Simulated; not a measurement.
All-electron atom: Sg8+ in [Xe] 4f14 5d10 5f12 6p6 6f2 (not the ground configuration).

All-electron calculation, scalar-relativistic Kohn-Sham, exchange-only LDA, spin-polarised, spherical densities, finite nucleus; open shells are filled with parallel spins first (spin-orbit coupling, left out, can overturn this in heavy ions); Fermi nuclear charge, rms radius 5.97 fm (estimated from 0.836 A^(1/3) + 0.57 fm). Program: a radial shooting solver on a logarithmic mesh with Libxc functionals.

Energy parts (eV):
part                   energy
total             -1099271.62
kinetic            1392390.69
electron-nucleus  -2861450.56
Hartree             385528.46
exchange            -15740.21

Orbitals (lengths in bohr, moments of r in powers of bohr; <r^-3> diverges for s and p1/2):
orbital  occ.  eigenvalue (eV)      <r^2>  <r^-3>      <r>
1s up       1        -165718.5  0.0001704       -  0.01088
1s down     1        -165718.5  0.0001704       -  0.01088
2s up       1        -32958.58   0.002495       -  0.04561
2s down     1        -32958.55   0.002495       -  0.04561
2p up       3        -25734.00   0.002456   89150  0.04466
2p down     3        -25733.96   0.002456   89150  0.04466
3s up       1        -8788.821    0.01611       -   0.1184
3s down     1        -8788.311    0.01611       -   0.1184
3p up       3        -6843.539    0.01855   22900   0.1263
3p down     3        -6842.991    0.01854   22900   0.1263
3d up       5        -5516.838    0.01570    2178   0.1160
3d down     5        -5516.383    0.01569    2178   0.1159
4s up       1        -2522.009    0.07235       -   0.2532
4s down     1        -2521.632    0.07236       -   0.2532
4p up       3        -1890.572    0.08882    6478   0.2797
4p down     3        -1890.219    0.08881    6478   0.2797
4d up       5        -1385.337    0.09574   576.3   0.2887
4d down     5        -1384.944    0.09572   576.3   0.2887
4f up       7        -894.5444    0.08815   134.6   0.2761
4f down     7        -894.0076    0.08812   134.6   0.2761
5s up       1        -714.2134     0.2850       -   0.5049
5s down     1        -712.7542     0.2847       -   0.5046
5p up       3        -506.3841     0.3736    1784   0.5771
5p down     3        -504.6572     0.3733    1788   0.5768
5d up       5        -326.4320     0.4852   138.0   0.6547
5d down     5        -324.5919     0.4850   138.2   0.6545
5f up       7        -159.0535     0.7466   22.27   0.8027
5f down     5        -157.1982     0.7462   22.28   0.8026
6p up       3        -155.9903      1.683   390.6    1.231
6p down     3        -154.2430      1.668   393.5    1.226
6f up       2         -63.2710      5.118   3.296    2.141
6f down     0         -59.7202      5.039   3.490    2.119

The highest occupied level is 6f up at -63.271 eV. Spin moment in Bohr magnetons: 4.

Cost: the run behind this took 0.45 s of wall time on one thread (processor not recorded).
